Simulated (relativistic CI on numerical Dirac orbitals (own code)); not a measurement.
At X: computed level list

Method of calculation: Dirac-Coulomb-Breit CI, KLI orbitals optimised for each configuration, model QED (radiative potential, 1s self-energy scaled to tabulated hydrogen-like ionisation energies), unscaled Slater integrals (own radial code, finite nucleus).

CI space (outside the closed core [Kr] 4d10 4f14): 5s2 5p6 5d8, 5s2 5p6 5d7 6s, 5s2 5p6 5d7 5f, 5s2 5p5 5d9, 5s2 5p6 5d7 6p, 5s2 5p6 5d7 5g, 5s2 5p6 5d6 6s 6p, 5s2 5p6 5d6 5f 6s, 5s2 5p6 5d7 6d, 5s 5p6 5d9, 5s2 5p5 5d8 5f, 5s2 5p6 5d7 7s, 5s2 5p6 5d7 7p, 5s2 5p6 5d7 6f, 5s2 5p6 5d7 7d, 5s2 5p5 5d8 5g, 5s2 5p5 5d8 6s, 5s2 5p6 5d7 8s, 5s2 5p6 5d7 8p, 5s2 5p6 5d6 5g 6p, 5s2 5p6 5d7 6g, 5s 5p6 5d8 5f, 5p6 5d10, 5s2 5p5 5d8 6p, 5p6 5d9 5f, 5s2 5p6 5d6 6s2, 5s2 5p6 5d5 5f 6s2, 5s2 5p6 5d5 6s2 6p, 5s2 5p6 5d5 5g 6s2, 5s2 5p6 5d5 6s2 6d. Double excitations out of closed p, d and f shells are left out; levels of such configurations are missing from the list, as are those of other unlisted configurations, and high levels can miss mixing partners. These lack a partner that the ground configuration has and come out too high: 5s2 5p5 5d8 5f, 5s2 5p5 5d8 5g, 5s2 5p5 5d8 6s, 5s2 5p5 5d8 6p.

The lowest level is 5s2 5p6 5d8 3F_4, with 92 % of that term; Hund's rules for 5s2 5p6 5d8 give 3F with J = 4, in agreement.

| No. | Configuration | Term | J | E (cm⁻¹) | % | Next component (%) | Lifetime (s) | jj configuration (%) |
| --- | --- | --- | --- | --- | --- | --- | --- | --- |
| 1 | 5s2 5p6 5d8 | 3F | 4 | 0 | 92 | 7 1G |  | 5d5/2^4 (96) |
| 2 | 5s2 5p6 5d8 | 1D | 2 | 12870 | 49 | 36 3P | 1.18e+02 | 5d5/2^4 (97) |
| 3 | 5s2 5p6 5d8 | 3F | 3 | 32089 | 99 | 1 5s2 5p5 5d8 5f 3F | 1.22e-03 | 5d3/2^3 5d5/2^5 (99) |
| 4 | 5s2 5p6 5d8 | 3P | 0 | 37300 | 73 | 26 1S | 9.70e-01 | 5d5/2^4 (88) |
| 5 | 5s2 5p6 5d8 | 3P | 2 | 44218 | 51 | 41 3F | 2.13e-03 | 5d3/2^3 5d5/2^5 (92) |
| 6 | 5s2 5p6 5d8 | 3P | 1 | 50781 | 99 | 1 5s2 5p5 5d8 5f 3P | 2.09e-03 | 5d3/2^3 5d5/2^5 (99) |
| 7 | 5s2 5p6 5d8 | 1G | 4 | 54233 | 92 | 7 3F | 2.63e-03 | 5d3/2^3 5d5/2^5 (96) |
| 8 | 5s2 5p6 5d8 | 3F | 2 | 75005 | 44 | 43 1D | 6.12e-04 | 5d3/2^2 5d5/2^6 (93) |
| 9 | 5s2 5p6 5d8 | 1S | 0 | 116016 | 73 | 26 3P | 2.43e-04 | 5d3/2^2 5d5/2^6 (88) |
| 10 | 5s2 5p6 5d7 6s | 5F | 5 | 304652 | 78 | 20 3G | 4.12e-05 | 5d5/2^3 6s (89) |
| 11 | 5s2 5p6 5d7 6s | 5F | 4 | 316774 | 37 | 34 3F | 4.76e-06 | 5d5/2^3 6s (85) |
| 12 | 5s2 5p6 5d7 6s | 3P | 2 | 326663 | 46 | 24 5P | 8.30e-06 | 5d5/2^3 6s (92) |
| 13 | 5s2 5p6 5d7 6s | 5F | 3 | 329667 | 34 | 34 3D | 1.51e-05 | 5d5/2^3 6s (73) |
| 14 | 5s2 5p6 5d7 6s | 3D | 1 | 330332 | 31 | 25 3P | 5.84e-06 | 5d5/2^3 6s (87) |
| 15 | 5s2 5p6 5d7 6s | 5F | 2 | 335718 | 35 | 19 3D | 7.37e-06 | 5d5/2^3 6s (67) |
| 16 | 5s2 5p6 5d7 6s | 5F | 4 | 339207 | 58 | 28 3F | 4.78e-06 | 5d3/2^3 5d5/2^4 6s (82) |
| 17 | 5s2 5p6 5d7 6s | 5F | 3 | 343086 | 43 | 31 5P | 1.05e-05 | 5d3/2^3 5d5/2^4 6s (84) |
| 18 | 5s2 5p6 5d7 6s | 5F | 1 | 351048 | 35 | 33 5P | 1.54e-05 | 5d3/2^3 5d5/2^4 6s (88) |
| 19 | 5s2 5p6 5d7 6s | 3G | 5 | 352181 | 49 | 26 3H | 6.36e-06 | 5d3/2^3 5d5/2^4 6s (87) |
| 20 | 5s2 5p6 5d7 6s | 3F | 3 | 354771 | 45 | 31 5P | 3.40e-06 | 5d3/2^3 5d5/2^4 6s (95) |
| 21 | 5s2 5p6 5d7 6s | 3F | 2 | 356955 | 31 | 25 1D | 2.92e-06 | 5d3/2^3 5d5/2^4 6s (82) |
| 22 | 5s2 5p6 5d7 6s | 3H | 4 | 357886 | 33 | 31 3F | 3.78e-06 | 5d3/2^3 5d5/2^4 6s (97) |
| 23 | 5s2 5p6 5d7 6s | 3P | 1 | 361872 | 30 | 29 5P | 3.08e-06 | 5d3/2^3 5d5/2^4 6s (83) |
| 24 | 5s2 5p6 5d7 6s | 3P | 2 | 362678 | 51 | 21 5F | 2.50e-06 | 5d3/2^3 5d5/2^4 6s (69) |
| 25 | 5s2 5p6 5d7 6s | 3H | 6 | 363580 | 100 |  | 5.33e-06 | 5d3/2^3 5d5/2^4 6s (100) |
| 26 | 5s2 5p6 5d7 6s | 3P | 0 | 366731 | 99 |  | 3.32e-06 | 5d3/2^3 5d5/2^4 6s (99) |
| 27 | 5s2 5p6 5d7 6s | 1H | 5 | 369437 | 48 | 47 3H | 4.06e-06 | 5d3/2^3 5d5/2^4 6s (96) |
| 28 | 5s2 5p6 5d7 6s | 3G | 3 | 370501 | 64 | 21 3F | 5.43e-06 | 5d3/2^3 5d5/2^4 6s (81) |
| 29 | 5s2 5p6 5d7 6s | 3F | 4 | 372192 | 33 | 32 1G | 3.72e-06 | 5d3/2^3 5d5/2^4 6s (89) |
| 30 | 5s2 5p6 5d7 6s | 3F | 2 | 381639 | 79 | 10 1D | 4.51e-06 | 5d3/2^3 5d5/2^4 6s (90) |

Energies count from the lowest computed level; lifetimes are radiative, by E1, M1, E2, M2, E3 decay to levels of this space only. Filled j subshells are mostly left out of the jj labels.

The mean weight of the leading LS term, summed over parents, in these 30 levels is 58 %, and that of the leading jj configuration (from the same eigenvectors) 89 %, so jj coupling describes them better and the LS labels are nominal.

At this charge energies of transitions that change n are usually good to better than 1 %, and those within a shell (Δn = 0) to a few per cent. Terms inside the open d or f shell come out 10 to 20 % too wide with unscaled integrals. Levels and lines within the n = 5 or 6 shells can be off by up to 10 % or somewhat more, and those that change n by about 2 %, since core polarisation is missing.

LS names give the leading component of a level, which can be under half, so a name can repeat, a term be missing and a line seem to break the LS rules.

The calculation behind this took 13 s (wall time) on one thread of Arm Neoverse V1. The host was shared with other jobs.
